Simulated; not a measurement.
The numbers below are computed, except where a source is named.
Sg, configuration [Rn] 5f14 6d3 7s2 7p1 (not the ground configuration).

Level of theory: Dirac Kohn-Sham, PBE, spin-unpolarised, spherical densities, point nucleus; open shells are shared between the two j in proportion to 2j + 1 (a radial shooting solver on a logarithmic mesh with Libxc functionals).

Energy parts (Ry):
total: -81656.2359
kinetic: 111706.3708
electron-nucleus: -221707.0545
Hartree: 29604.8397
exchange-correlation: -1260.3919

Orbitals (lengths in bohr, moments of r in powers of bohr; r(90%) holds 90 % of the orbital's charge):
orbital      occ.  eigenvalue (Ry)  r(90%)
1s1/2           2        -12196.63  0.0204
2s1/2           2        -2413.604  0.0715
2p1/2           2        -2334.638  0.0610
2p3/2           4        -1746.909  0.0775
3s1/2           2        -635.8540   0.174
3p1/2           2        -600.5970   0.167
3p3/2           4        -460.2235   0.197
3d3/2           4        -408.9106   0.175
3d5/2           6        -383.4278   0.183
4s1/2           2        -175.5224   0.361
4p1/2           2        -159.1342   0.361
4p3/2           4        -120.0445   0.418
4d3/2           4        -95.51968   0.417
4d5/2           6        -88.88567   0.432
4f5/2           6        -56.59868   0.418
4f7/2           8        -54.69523   0.426
5s1/2           2        -42.71777   0.712
5p1/2           2        -35.76040   0.735
5p3/2           4        -25.10954   0.854
5d3/2           4        -15.26356   0.936
5d5/2           6        -13.72300   0.976
5f5/2           6         -2.52765    1.32
5f7/2           8         -2.25584    1.36
6s1/2           2         -6.88531    1.53
6p1/2           2         -4.64987    1.69
6p3/2           4         -2.79017    2.08
6d3/2         1.2         -0.50711    3.29
6d5/2         1.8         -0.39426    3.60
7s1/2           2         -0.63401    4.20
7p1/2    0.333333         -0.25778    5.65
7p3/2    0.666667         -0.13236    7.61

The highest occupied level is 7p3/2 at -1.801 eV. The density falls to 0.001 e/bohr^3 at r = 5.04 bohr. Summed over all electrons, <r^2> = 99.46 bohr^2, which gives a Langevin (diamagnetic) susceptibility term of -78.8 x 10^-6 cm^3/mol.

Time and hardware: the calculation behind this needed 0.25 s of wall time on one thread (processor not recorded).
